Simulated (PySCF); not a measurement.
**At⁵⁹⁺: ionisation energy**

At⁵⁹⁺ [Ar] 3d8 [3d3/2^4 3d5/2^4, M_J = 4] → At⁶⁰⁺ [Ar] 3d7 [3d3/2^4 3d5/2^3, M_J = 9/2], as a difference of total energies. Calculation: PySCF 2.14, in an even-tempered Gaussian basis (15 s from 18 bohr⁻², ratio 2.8; 13 p from 24 bohr⁻², ratio 2.8; 8 d from 24 bohr⁻², ratio 2.8; 3 f from 83 bohr⁻², ratio 3); the two-component X2C-1e Hamiltonian. Correlated levels: [Ne] frozen; the 72 highest virtual spinors dropped. "Screened" scales the spin-orbit matrix elements by Boettger's factors to mimic the two-electron term; Breit and QED terms are absent.

```tsv
method	ionisation energy (eV)
GHF (spin-free)	6333.0
GMP2 (spin-free)	6334.2
GHF (screened spin-orbit)	6281.6
GMP2 (screened spin-orbit)	6282.8
```

Breit and QED terms and the two-electron picture change are absent.

The spin-free rows relax to the high-spin LS determinant and lack the spin-orbit shift.

The labels give the starting determinants; with spin-orbit coupling the two ends relaxed to ⟨J²⟩ = 20.00, ⟨L²⟩ = 13.35, ⟨S²⟩ = 1.81 and ⟨J²⟩ = 24.75, ⟨L²⟩ = 16.42, ⟨S²⟩ = 2.49.

For comparison: 6279 ± 7 eV (theoretical estimate listed by NIST; NIST Atomic Spectra Database, ionization energies).
